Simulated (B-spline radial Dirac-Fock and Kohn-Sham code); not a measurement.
## Fr⁺: non-radiative channels of the M3 vacancy

System: the Fr⁺ ion, [Xe] 4f14 5d10 6s2 6p6.

Input file task.json (cfg lists n, l and occupation; rrms is the nuclear radius in fm):

```json
{"items": [{
  "Z": 87,
  "q": 1,
  "cfg": [[1, 0, 2], [2, 0, 2], [2, 1, 6], [3, 0, 2], [3, 1, 6], [3, 2, 10], [4, 0, 2], [4, 1, 6], [4, 2, 10], [4, 3, 14], [5, 0, 2], [5, 1, 6], [5, 2, 10], [6, 0, 2], [6, 1, 6]],
  "A": 223,
  "rrms": 5.6951,
  "do": ["binding", "quiet", "decay"],
  "holes": ["K", "L1", "L2", "L3", "M1", "M2", "M3", "M4", "M5", "N1", "N2", "N3", "N4", "N5", "N6", "N7"]
}]}
```

Launch: `python xray_run.py task.json out`

Method: independent-particle rates on relativistic LDA orbitals of the hole state (multipoles up to L = 3, Coulomb Auger matrix elements, transition energies from Dirac-Fock). Computed with a radial atomic solver. Kinetic energies are configuration averages from the vacuum level; the two-hole energies are estimated from single-hole states.

| transition | kinetic energy (eV) | width (meV) | share (%) |
| --- | --- | --- | --- |
| M3-M5N4 | 8.23 | 773 | 6.7 |
| M3-M5N5 | 41.56 | 969 | 8.4 |
| M3-M4N6 | 220.9 | 210 | 1.8 |
| M3-M4N7 | 226.9 | 303 | 2.6 |
| M3-M4O3 | 352.4 | 120 | 1.0 |
| M3-M5N6 | 354.2 | 2570 | 22.3 |
| M3-M5N7 | 363.4 | 3130 | 27.1 |
| M3-M5O1 | 393.2 | 263 | 2.3 |
| M3-M5O2 | 450.2 | 266 | 2.3 |
| M3-M5O3 | 487.6 | 302 | 2.6 |
| M3-M5O4 | 573.9 | 91.4 | 0.8 |
| M3-M5O5 | 579.5 | 134 | 1.2 |
| M3-M5P1 | 612.9 | 46.2 | 0.4 |
| M3-N1N3 | 1622.2 | 76.2 | 0.7 |
| M3-N2N3 | 1765.6 | 96.0 | 0.8 |
| M3-N3N3 | 1934.0 | 123 | 1.1 |
| M3-N3N4 | 2172.2 | 185 | 1.6 |
| M3-N3N5 | 2206.3 | 240 | 2.1 |
| M3-N2N7 | 2354.2 | 60.5 | 0.5 |
| M3-N3N6 | 2516.4 | 175 | 1.5 |
| M3-N3N7 | 2524.7 | 200 | 1.7 |
| M3-N4N7 | 2761.6 | 54.9 | 0.5 |
| M3-N6N7 | 3106.0 | 201 | 1.7 |
| M3-N7N7 | 3114.3 | 79.7 | 0.7 |

Coster-Kronig rates are the weakest part of this model and often come out 1.5 to 2.5 times too large. Channels within a few eV of threshold rest on estimated energies and may be closed in reality. The listed channels hold 92 % of the non-radiative rate. Summed by principal shells, of 11.5 eV in all: MMN 68.9 %, MNN 14.9 %, MMO 11.3 %, MNO 3.0 %, MMP 1.3 %, MNP 0.3 %.
